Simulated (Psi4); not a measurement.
## Nuclear repulsion and electron count by hand

System: ClO, charge +1, triplet, geometry from GFN2-xTB (a state made from the parent by changing its charge; the spin is typed, not shown lowest). Level: Psi4 with PBE0/aug-cc-pVTZ. Sums are taken with unrounded values, so a last digit can differ.

Coordinates (Å):

```
atom        x        y         z
----  -------  -------  --------
Cl1   0.00000  0.00000  -0.46314
O2    0.00000  0.00000   0.98417
```

Work out the nuclear repulsion energy and the numbers of alpha and beta electrons.

In atomic units each pair adds Z_i Z_j / r_ij, with r in bohr (1 bohr = 0.529177 Å).
| pair | r (Å) | r (bohr) | Z_i Z_j | term (Eh) |
|---|---|---|---|---|
| Cl1-O2 | 1.4473 | 2.7350 | 136 | 49.7252 |
The sum is 49.7252 Eh; Psi4 gives 49.7252 Eh. The atomic numbers add up to 25, so at charge +1 there are 24 electrons; multiplicity 3 means 2 unpaired, so 13 alpha and 11 beta.
